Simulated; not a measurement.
All-electron atom: Po XL in [Kr] 4d9.

Calculated with a radial shooting solver on a logarithmic mesh with Libxc functionals: Dirac Kohn-Sham, PBE, spin-unpolarised, spherical densities, finite nucleus; open shells fill j = l - 1/2 first; Fermi nuclear charge, rms radius 5.5628 fm.

Energy parts (eV):
part                       energy
total                  -580680.42
kinetic                 685631.77
electron-nucleus      -1397093.25
Hartree                 140008.22
exchange-correlation     -9227.17

Orbitals (lengths in bohr, moments of r in powers of bohr; <r^-3> diverges for s and p1/2):
orbital  occ.  eigenvalue (eV)      <r^2>  <r^-3>  <1/r>
1s1/2       2        -94691.55  0.0003358       -  105.1
2s1/2       2        -18439.99   0.005021       -  26.11
2p1/2       2        -17796.14   0.003518       -  26.07
2p3/2       4        -15341.25   0.004697   25460  20.52
3s1/2       2        -5718.892    0.03208       -  9.634
3p1/2       2        -5429.678    0.02905       -  9.541
3p3/2       4        -4869.899    0.03506    6184  8.096
3d3/2       4        -4399.248    0.02660    1084  7.977
3d5/2       6        -4281.002    0.02820   876.3  7.661
4s1/2       2        -2430.487     0.1350       -  4.429
4p1/2       2        -2303.204     0.1335       -  4.345
4p3/2       4        -2135.038     0.1541    1906  3.857
4d3/2       4        -1931.179     0.1475   325.5  3.725
4d5/2       5        -1896.600     0.1533   259.9  3.619

The highest occupied level is 4d5/2 at -1896.6 eV. The electron density at the nucleus is 3.215e+06 e/bohr^3. For comparison, the ionisation energy in NIST's Atomic Spectra Database is 1923 eV (theoretical). In exact Kohn-Sham theory the highest level is minus the ionisation energy; the functional's error, spin-orbit coupling or QED terms that a run lacks, the filling of open shells and the uncertainty of a tabulated value can all part the two.

Beside tabulated values, note that spin-unpolarised runs miss the spin-polarisation part of the exchange energy of open shells.

The run behind this took 0.11 s (wall time) on one thread (processor not recorded).
